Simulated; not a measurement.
Input file:

```yaml
crystal:
  lattice:
    - [6.42, 0.0, 0.0]
    - [-4.815, 8.339825, 0.0]
    - [0.0, 0.0, 5.21304]
  atoms:
    - { symbol: Mg, position: [0.0, 0.0, 0.0] }
    - { symbol: Mg, position: [0.16666666, 0.22222221, 0.5] }
    - { symbol: Mg, position: [-1.0e-08, 0.33333332, 0.0] }
    - { symbol: Mg, position: [0.16666665, 0.55555553, 0.5] }
    - { symbol: Mg, position: [-2.0e-08, 0.66666664, 0.0] }
    - { symbol: Mg, position: [0.16666664, 0.88888885, 0.5] }
    - { symbol: Mg, position: [0.5, 0.0, 0.0] }
    - { symbol: Mg, position: [0.66666666, 0.22222221, 0.5] }
    - { symbol: Mg, position: [0.49999999, 0.33333332, 0.0] }
    - { symbol: Mg, position: [0.66666665, 0.55555553, 0.5] }
    - { symbol: Mg, position: [0.49999998, 0.66666664, 0.0] }
    - { symbol: Mg, position: [0.66666664, 0.88888885, 0.5] }
    - { symbol: O, position: [0.34499032, 0.12188334, 0.26400901] }
basis:
  ecutwfc: 420.0
kpoints:
  mp_grid: { grid: [3, 2, 3] }
hamiltonian:
  xc: lda
scf:
  occupations: { method: gaussian, width: 0.05 }
  lower_state_search: "off"
relax:
  f_tol: 0.03
  max_steps: 60
  adjacent_minimum: "off"
```

Launched with:

```bash
$ dft run input.yaml --threads 2 --pin off --max-ram 5120MiB --backend cpu --events-out ev --progress --plain --runs-dir out
```

Hardware: 2 threads of Intel(R) Xeon(R) 6975P-C (Granite Rapids) (shared host).

Problem. Roughly how long does this run take, and how much memory?

Solution. 17 s, with a peak of 0.61 GiB, for 7 ionic steps.
